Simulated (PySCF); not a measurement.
# Property card for 3-fluoropyridine (`Fc1cccnc1`)

Compound: 3-fluoropyridine, C5H4FN.
Atom-mapped SMILES: `[F:1][c:2]1[cH:3][cH:4][cH:5][n:6][cH:7]1` (hydrogens: H8 on C3; H9 on C4; H10 on C5; H11 on C7)

Structure used (GFN2-xTB), in Å, numbered top down from 1:
```
atom  x, y, z in Å
F1     2.570    0.248    0.021
C2     1.239    0.043    0.006
C3     0.375    1.125    0.033
C4    -0.983    0.853    0.015
C5    -1.394   -0.472   -0.025
N6    -0.557   -1.494   -0.049
C7     0.740   -1.250   -0.035
H8     0.761    2.132    0.066
H9    -1.704    1.655    0.034
H10   -2.444   -0.731   -0.037
H11    1.402   -2.105   -0.056
```

Structural features include: pyridine-type ring nitrogen and C–F bond.

From GFN2-xTB geometry:

| Quantity | Value |
| --- | --- |
| Point group of the GFN2-xTB geometry | Cs |
| Rotational constants A, B, C of the GFN2-xTB geometry | 5.913, 2.649, 1.829 GHz |

PBE0/def2-SVPD ground state and vertical TDDFT (core frozen in the response) (PySCF):

| Property | Result |
| --- | --- |
| Dipole moment | 2.04 D |
| HOMO energy | -7.73 eV |
| LUMO energy | -1.16 eV |
| HOMO–LUMO gap | 6.57 eV |
| Lowest singlet excitation | 4.86 eV (255 nm, f = 0.004) |
| Strongest line among the 8 lowest singlet transitions | S5 at 7.41 eV (167 nm, f = 0.437) |
| Lowest triplet excitation (Tamm–Dancoff) | 4.13 eV |
| Static isotropic polarisability | 61.3 au |
| Electronic spatial extent ⟨r²⟩ about the centre of nuclear charge | 619 bohr² |

PBE0/pcSseg-1 ground state and GIAO shieldings, non-relativistic (PySCF):

| Quantity | Value |
| --- | --- |
| Lowest Hirshfeld atomic charge | -0.15 e on N6 |
| Highest Hirshfeld atomic charge | +0.09 e on C2 |
| 13C chemical shifts (computed TMS as zero) by class | 169.3 (C2), 151.1 (C5), 144.5 (C7), 129.3 (C4), 128.7 (C3) ppm |
| 1H chemical shifts (computed TMS as zero) by class | 8.90 (H11), 8.79 (H10), 7.64 (H8), 7.45 (H9) ppm |
| Isotropic shieldings of nuclei other than C and H, by class | -101 (N6), 302 (F1) ppm |
| Mayer bond orders between heavy atoms | F1–C2 0.92, C2–C3 1.42, C3–C4 1.41, C4–C5 1.39, C5–N6 1.48, N6–C7 1.47, C7–C2 1.36 |

From B3LYP/pcJ-1 indirect spin-spin coupling, non-relativistic, gas phase; spin–dipole term left out for some pairs (PySCF):

| Item | Value |
| --- | --- |
| Largest of the computed one-bond spin–spin couplings (means over like bonds) | 19F–13C -327.5 (F1–C2), 13C–1H +188.6 (C7–H11), 13C–1H +185.2 (C5–H10), 13C–1H +170.3 (C3–H8), 13C–1H +170.0 (C4–H9), 13C–13C +73.9 (C2–C7), 13C–13C +73.4 (C2–C3), 13C–13C +60.0 (C3–C4) Hz |

Monoisotopic mass (most abundant isotopes): 97.0328 u.

No computed singlet falls in the visible range (750 to 380 nm, 1.65 to 3.26 eV); S1 lies 1.60 eV above its blue end. The polarisability is 9.09 Å³ as a volume (1 au = 0.148185 Å³), or 1.23 au for each of the 50 electrons. S1 lies 1.71 eV below the HOMO–LUMO gap. The largest Löwdin shares of the LUMO are 0.23 on C3, 0.23 on N6, 0.15 on C7 and 0.15 on C4.

Wall times with 11 atoms in the input: PBE0/pcSseg-1 NMR shielding, 9.2 s; B3LYP/pcJ-1 indirect spin-spin coupling, 22 s; TDDFT PBE0/def2-SVPD, 22 s. They ran on one thread (processor not recorded). The times give a sense of scale, and aren't a controlled comparison.
